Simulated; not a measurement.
`[NH2][Cd][SH]` + `OCCCF` → `[NH2][Cd][F]` + `OCCCS`  (formal exchange of groups at a Cd–S bond)

Isolated molecules relaxed with PBE0-D4/def2-TZVP; ΔE leaves out vibrations. CCSD(T)/CBS adds triple-zeta CCSD(T) − MP2 to the extrapolated MP2 energy (def2 sets, frozen cores). Functionals use def2-TZVPP. B3LYP here is the variant with VWN-RPA as its local correlation; programs differ in this. def2 core potentials past Kr. For Cd outer-core shells are correlated without core-valence functions, which leaves a few kJ/mol of doubt a bond. One conformer a species, not always the lowest.

| level | ΔE (kcal/mol) |
| --- | --- |
| PBE-D4 | 5.4 |
| r2SCAN-D4 | 6.2 |
| r2SCAN | 6.4 |
| B3LYP | 7.1 |
| HF/def2-TZVPP | 10.4 |
| CCSD/def2-TZVPP | 6.9 |
| CCSD(T)/def2-TZVPP | 6.5 |
| HF/CBS(def2) | 9.3 |

**Question.** What does CCSD(T)/CBS give? (Best estimate.)

**Answer.** The calculation gave: +5.5 kcal/mol. The listed levels differ from it by -0.1, 0.7, 0.9, 1.6, 4.9, 1.4, 1.0, 3.8 kcal/mol.

Largest T1 diagnostic among the species: 0.016.

The D4 term adds −0.8 kcal/mol with B3LYP and −0.4 kcal/mol with PBE0; it sums over pairs of atoms, weighted by their polarisabilities, and B3LYP, whose exchange is more repulsive, gets the larger term. In def2-TZVPP, CCSD(T) changes the Hartree–Fock value by −3.9 kcal/mol (the triples alone add −0.5 kcal/mol) and MP2 changes it by −4.4 kcal/mol.

CCSD(T)/CBS has its own doubt, a few kJ/mol and more with outer-core shells, so smaller differences from it don't rank the levels.

Wall times of runs on species here (5 to 13 atoms): PBE-D4/def2-TZVPP single point (4 runs), 1.1 to 2.6 s each; r2SCAN-D4/def2-TZVPP single point (4 runs), 2.5 to 5.5 s each; PBE0-D4/def2-TZVP relaxation (4 runs), 11 to 21 s each; CCSD(T)/def2-TZVPP single point (4 runs), 39 s to 3.7 min each. They ran on 2 to 4 threads of Arm Neoverse V1 or Arm Neoverse V2 (where recorded). Some hosts were shared with other jobs. The program was a development build.
